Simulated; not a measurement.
Values are calculated unless marked as measured or tabulated.
All-electron atom: the holmium ion Ho18+ in [Kr] 4d10 4f3. Level of theory: scalar-relativistic Kohn-Sham, TASK exchange with Perdew-Wang LDA correlation, spin-polarised, spherical densities, finite nucleus; open shells are filled with parallel spins first (spin-orbit coupling, left out, can overturn this in heavy ions); meta-GGA in the generalised Kohn-Sham scheme; Fermi nuclear charge, rms radius 5.2022 fm (a radial shooting solver on a logarithmic mesh with Libxc functionals).

Normalised radial functions P(r) = r R(r), r in bohr:

```
   r/bohr * 4f up (the largest magnitude, 1.38, reaches the edge; | marks zero)
 0.001395 *
 0.001572 *
 0.001787 *
 0.002031 *
  0.00229 *
 0.002603 *
 0.002935 *
 0.003336 *
 0.003761 *
 0.004274 *
 0.004858 *
 0.005477 *
 0.006225 *
 0.007019 *
 0.007978 *
 0.008995 *
  0.01022 *
  0.01162 *
   0.0131 *
  0.01489 *
  0.01679 *
  0.01908 *
  0.02151 *
  0.02445 *
  0.02779 *
  0.03133 *
  0.03561 *
  0.04015 *
  0.04563 *
  0.05145 |*
  0.05848 |*
  0.06646 | *
  0.07494 | *
  0.08517 |  *
  0.09603 |    *
   0.1091 |      *
   0.1231 |        *
   0.1399 |           *
    0.159 |               *
   0.1792 |                   *
   0.2037 |                         *
   0.2297 |                              *
    0.261 |                                    *
   0.2943 |                                          *
   0.3345 |                                               *
   0.3802 |                                                   *
   0.4286 |                                                      *
   0.4872 |                                                      *
   0.5493 |                                                    *
   0.6243 |                                                *
   0.7039 |                                          *
      0.8 |                                  *
   0.9093 |                          *
    1.025 |                   *
    1.165 |            *
    1.314 |       *
    1.493 |   *
    1.684 | *
    1.913 |*
```

4f up: eigenvalue -416.90 eV, 0 radial nodes, <r> = 0.564 bohr, 90 % of the charge inside 0.867 bohr.

The calculation behind this took 0.19 s of wall time on one thread (processor not recorded).
